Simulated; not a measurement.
Values are calculated unless marked as measured or tabulated.
All-electron atom: Pd+ in [Kr] 4d(up 5, down 4).

Level of theory: scalar-relativistic Kohn-Sham, r2SCAN, spin-polarised, spherical densities, finite nucleus; meta-GGA in the generalised Kohn-Sham scheme; Fermi nuclear charge, rms radius 4.5318 fm (a radial shooting solver on a logarithmic mesh with Libxc functionals).

Energy parts (Ry):
| part | energy |
|---|---|
| total | -10092.34110 |
| kinetic | 10468.41308 |
| electron-nucleus | -24351.26759 |
| Hartree | 4078.72477 |
| exchange-correlation | -288.21136 |

Orbitals (lengths in bohr, moments of r in powers of bohr; r(max) is where P^2 peaks):
| orbital | occ. | eigenvalue (Ry) | <r^4> | r(max) |
|---|---|---|---|---|
| 1s down | 1 | -1780.539 | 4.893e-06 | 0.02066 |
| 1s up | 1 | -1780.539 | 4.893e-06 | 0.02066 |
| 2s up | 1 | -261.6796 | 0.0008752 | 0.1167 |
| 2s down | 1 | -261.6618 | 0.0008752 | 0.1167 |
| 2p up | 3 | -234.4859 | 0.0006285 | 0.09342 |
| 2p down | 3 | -234.4728 | 0.0006284 | 0.09342 |
| 3s up | 1 | -48.27638 | 0.04123 | 0.3412 |
| 3s down | 1 | -48.27212 | 0.04122 | 0.3413 |
| 3p up | 3 | -39.26397 | 0.04450 | 0.3347 |
| 3p down | 3 | -39.25778 | 0.04448 | 0.3347 |
| 3d up | 5 | -24.98792 | 0.04395 | 0.2830 |
| 3d down | 5 | -24.97455 | 0.04391 | 0.2830 |
| 4s up | 1 | -7.31111 | 1.577 | 0.8537 |
| 4s down | 1 | -7.24580 | 1.573 | 0.8528 |
| 4p up | 3 | -4.73805 | 2.476 | 0.9117 |
| 4p down | 3 | -4.66933 | 2.475 | 0.9106 |
| 4d up | 5 | -1.11145 | 13.36 | 1.087 |
| 4d down | 4 | -1.04608 | 14.33 | 1.088 |

The highest occupied level is 4d down at -14.233 eV. The spin density at the nucleus is -0.9008 e/bohr^3 (1s 0.0004, 2s -0.5168, 3s 0.4380, 4s -0.8224). Summed over all electrons, <r^2> = 35.67 bohr^2, which gives a Langevin (diamagnetic) susceptibility term of -28.3 x 10^-6 cm^3/mol.

Time and hardware: the run behind this took 0.2 s of wall time on one thread (processor not recorded).
